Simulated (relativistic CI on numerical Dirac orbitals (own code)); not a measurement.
**Ac35+: computed level list**

Method of calculation: Dirac-Coulomb-Breit CI, KLI orbitals optimised for each configuration, model QED, unscaled Slater integrals (own radial code, finite nucleus).

Configuration list (outside the closed core [Ar] 3d10 4p6 4d10): 4s²4f⁸, 4s²4f⁷5s, 4s²4f⁶5s², 4s4f⁹, 4f¹⁰, 4f⁹5s. Levels of other configurations are missing.

| No. | Configuration | Term | J | E (eV) | % | Next component (%) | Landé g |
| --- | --- | --- | --- | --- | --- | --- | --- |
| 41 | 4s²4f⁸ | ⁵I | 5 | 23.3451 | 25 | 22 ⁵G | 1.047 |
| 42 | 4s²4f⁸ | ³O | 12 | 23.7699 | 71 | 29 ¹Q | 1.054 |
| 43 | 4s²4f⁸ | ⁵I | 7 | 23.7823 | 31 | 27 ⁵H | 1.160 |
| 44 | 4s²4f⁸ | ³O | 11 | 23.9248 | 51 | 49 ³N | 1.044 |
| 45 | 4s²4f⁸ | ⁵G | 4 | 23.9532 | 21 | 20 ⁵D | 1.116 |
| 46 | 4s²4f⁸ | ⁵H | 3 | 24.0970 | 43 | 17 ⁵G | 0.774 |
| 47 | 4s²4f⁸ | ³I | 6 | 24.4312 | 19 | 17 ⁵K | 0.986 |
| 48 | 4s²4f⁸ | ³P | 0 | 24.4979 | 45 | 42 ⁵D |  |
| 49 | 4s²4f⁸ | ³M | 8 | 24.6923 | 30 | 27 ¹L | 1.036 |
| 50 | 4s²4f⁸ | ⁵K | 9 | 24.8010 | 34 | 29 ³N | 1.047 |
| 51 | 4s²4f⁸ | ⁵I | 6 | 25.0343 | 28 | 18 ³H | 1.095 |
| 52 | 4s²4f⁸ | ³F | 3 | 25.0390 | 21 | 17 ⁵G | 1.147 |
| 53 | 4s²4f⁸ | ³F | 3 | 25.2575 | 24 | 18 ⁵D | 1.196 |
| 54 | 4s²4f⁸ | ⁵D | 1 | 25.3987 | 35 | 21 ⁵P | 1.406 |
| 55 | 4s²4f⁸ | ⁵I | 7 | 25.6701 | 25 | 25 ³K | 1.061 |
| 56 | 4s²4f⁸ | ⁵G | 2 | 25.8126 | 23 | 15 ³P | 1.035 |
| 57 | 4s²4f⁸ | ⁵I | 5 | 25.8186 | 30 | 19 ³H | 1.001 |
| 58 | 4s²4f⁸ | ³M | 10 | 26.3358 | 68 | 23 ³N | 1.067 |
| 59 | 4s²4f⁸ | ⁵D | 3 | 26.4535 | 28 | 14 ⁵G | 1.215 |
| 60 | 4s²4f⁸ | ³G | 4 | 26.5294 | 27 | 24 ⁵G | 1.139 |
| 61 | 4s²4f⁸ | ³D | 1 | 26.7133 | 48 | 21 ⁵P | 0.976 |
| 62 | 4s²4f⁸ | ⁵K | 7 | 27.2520 | 34 | 23 ⁵H | 1.108 |
| 63 | 4s²4f⁸ | ⁵F | 2 | 27.3238 | 24 | 18 ⁵G | 1.134 |
| 64 | 4s²4f⁸ | ⁵H | 4 | 27.3453 | 26 | 21 ³F | 1.049 |
| 65 | 4s²4f⁸ | ³K | 6 | 27.5979 | 17 | 16 ⁵K | 1.015 |
| 66 | 4s²4f⁸ | ³P | 1 | 27.6879 | 39 | 36 ⁵D | 1.382 |
| 67 | 4s²4f⁸ | ³K | 8 | 27.8095 | 47 | 33 ³L | 1.047 |
| 68 | 4s²4f⁸ | ³H | 5 | 27.8737 | 31 | 25 ³I | 1.014 |
| 69 | 4s²4f⁸ | ³H | 4 | 27.9275 | 29 | 18 ³G | 1.001 |
| 70 | 4s²4f⁸ | ³F | 2 | 27.9984 | 36 | 19 ⁵G | 0.923 |
| 71 | 4s²4f⁸ | ³M | 9 | 28.2305 | 32 | 29 ³L | 1.043 |
| 72 | 4s²4f⁸ | ³G | 3 | 28.4060 | 28 | 18 ³F | 0.988 |
| 73 | 4s²4f⁸ | ³H | 5 | 28.6944 | 20 | 18 ³G | 1.061 |
| 74 | 4s²4f⁸ | ³P | 1 | 28.8098 | 34 | 21 ⁵D | 1.230 |
| 75 | 4s²4f⁸ | ³K | 7 | 28.8625 | 32 | 22 ³I | 1.035 |
| 76 | 4s²4f⁸ | ³I | 7 | 29.2096 | 30 | 26 ³K | 1.062 |
| 77 | 4s²4f⁸ | ³K | 6 | 29.4485 | 22 | 19 ⁵G | 1.031 |
| 78 | 4s²4f⁸ | ³I | 6 | 29.6808 | 33 | 21 ¹I | 1.035 |
| 79 | 4s²4f⁸ | ³K | 8 | 29.7644 | 45 | 21 ⁵I | 1.086 |
| 80 | 4s²4f⁸ | ³G | 4 | 30.1406 | 24 | 15 ¹G | 1.044 |
| 81 | 4s²4f⁸ | ⁵H | 5 | 30.2264 | 28 | 18 ³H | 1.070 |
| 82 | 4s²4f⁸ | ⁵G | 3 | 30.5165 | 34 | 29 ⁵F | 1.063 |
| 83 | 4s²4f⁸ | ³H | 4 | 30.7254 | 33 | 17 ⁵F | 1.040 |
| 84 | 4s²4f⁸ | ³F | 2 | 30.8594 | 65 | 11 ³D | 0.867 |
| 85 | 4s²4f⁸ | ³I | 7 | 31.0141 | 26 | 25 ⁵L | 1.088 |
| 86 | 4s²4f⁸ | ³I | 6 | 31.4031 | 31 | 20 ³K | 1.035 |
| 87 | 4s²4f⁸ | ³F | 4 | 31.4451 | 24 | 19 ⁵D | 1.186 |
| 88 | 4s²4f⁸ | ³O | 10 | 31.8730 | 38 | 26 ³M | 1.009 |
| 89 | 4s²4f⁸ | ³G | 5 | 32.0248 | 27 | 17 ¹H | 1.067 |
| 90 | 4s²4f⁸ | ⁵K | 8 | 32.1478 | 32 | 19 ³L | 1.065 |
| 91 | 4s²4f⁸ | ⁵G | 5 | 32.2622 | 22 | 18 ³I | 1.077 |
| 92 | 4s²4f⁸ | ³F | 2 | 32.9095 | 30 | 29 ⁵G | 0.790 |
| 93 | 4s²4f⁸ | ³F | 3 | 32.9150 | 38 | 31 ³G | 0.999 |
| 94 | 4s²4f⁸ | ³F | 4 | 32.9751 | 29 | 18 ³G | 1.058 |
| 95 | 4s²4f⁸ | ⁵D | 0 | 32.9997 | 63 | 27 ³P |  |
| 96 | 4s²4f⁸ | ³K | 8 | 33.0428 | 39 | 22 ³M | 1.044 |
| 97 | 4s²4f⁸ | ⁵I | 6 | 33.1001 | 31 | 26 ³H | 1.049 |
| 98 | 4s²4f⁸ | ³H | 5 | 33.4161 | 20 | 16 ³G | 0.995 |
| 99 | 4s²4f⁸ | ⁵D | 2 | 33.5114 | 21 | 16 ³D | 1.110 |
| 100 | 4s²4f⁸ | ³G | 4 | 34.0236 | 29 | 19 ³F | 1.058 |
| 101 | 4s²4f⁸ | ⁵I | 8 | 34.0950 | 37 | 27 ³K | 1.097 |
| 102 | 4s²4f⁸ | ³D | 1 | 34.1207 | 37 | 34 ³P | 1.052 |
| 103 | 4s²4f⁸ | ³N | 11 | 34.2193 | 51 | 49 ³O | 1.045 |
| 104 | 4s²4f⁸ | ³M | 10 | 34.2433 | 45 | 20 ¹N | 1.043 |
| 105 | 4s²4f⁸ | ³P | 0 | 34.2890 | 48 | 29 ⁵D |  |
| 106 | 4s²4f⁸ | ³M | 9 | 34.3572 | 42 | 24 ¹M | 1.032 |
| 107 | 4s²4f⁸ | ³F | 3 | 34.4673 | 26 | 21 ³G | 1.046 |
| 108 | 4s²4f⁸ | ³H | 4 | 34.6820 | 42 | 17 ³G | 0.961 |
| 109 | 4s²4f⁸ | ³F | 2 | 34.7512 | 28 | 19 ⁵F | 0.931 |
| 110 | 4s²4f⁸ | ¹I | 6 | 34.7593 | 32 | 27 ³I | 1.039 |

Energies count from the lowest computed level.

The mean weight of the leading LS term, summed over parents, in these 70 levels is 34 %, and that of the leading jj configuration (from the same eigenvectors) 66 %, so jj coupling describes them better and the LS labels are nominal.

At this charge energies of transitions that change n are usually good to better than 1 %, and those within a shell (Δn = 0) to a few per cent. Terms inside the open d or f shell come out 10 to 20 % too wide with unscaled integrals.

LS names give the leading component of a level, which can be under half, so a name can repeat, a term be missing and a line seem to break the LS rules.

Run time: the calculation behind this took 0.68 s of wall time on one thread (processor not recorded).
